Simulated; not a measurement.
Og I, configuration [Rn] 5f14 6d10 7s2 7p5.5 7d0.5 (fractional occupations, a model configuration). Calculated with a radial shooting solver on a logarithmic mesh with Libxc functionals: Dirac Kohn-Sham, BLYP, spin-unpolarised, spherical densities, finite nucleus; open shells are shared between the two j in proportion to 2j + 1; Fermi nuclear charge, rms radius 6.14 fm (estimated from 0.836 A^(1/3) + 0.57 fm).

Unscreened Slater integrals over Kohn-Sham orbitals (cm^-1). Large and small components are both included.

| integral | value |
|---|---|
| F0(7d5/2,7d5/2) | 17003 |
| F2(7d5/2,7d5/2) | 7650.6 |
| F4(7d5/2,7d5/2) | 4722.9 |
| F0(7d5/2,7d3/2) | 18184 |
| F2(7d5/2,7d3/2) | 8025.5 |
| G2(7d5/2,7d3/2) | 7983.4 |
| G4(7d5/2,7d3/2) | 4911.8 |
| F0(7d5/2,7p3/2) | 24197 |
| F2(7d5/2,7p3/2) | 5211.4 |
| G1(7d5/2,7p3/2) | 3586.5 |
| G3(7d5/2,7p3/2) | 2174.2 |
| F0(7d5/2,7p1/2) | 24501 |
| G3(7d5/2,7p1/2) | 709.44 |
| F0(7d3/2,7d3/2) | 19664 |
| F2(7d3/2,7d3/2) | 8697.3 |
| F0(7d3/2,7p3/2) | 28020 |
| F2(7d3/2,7p3/2) | 7376.7 |
| G1(7d3/2,7p3/2) | 6023.1 |
| G3(7d3/2,7p3/2) | 3626.3 |
| F0(7d3/2,7p1/2) | 28553 |
| G1(7d3/2,7p1/2) | 2093.3 |
| F0(7p3/2,7p3/2) | 68674 |
| F2(7p3/2,7p3/2) | 37170 |
| F0(7p3/2,7p1/2) | 78146 |
| G2(7p3/2,7p1/2) | 32515 |
| F0(7p1/2,7p1/2) | 95540 |

Timing: the calculation behind this took 0.32 s of wall time on one thread (processor not recorded).
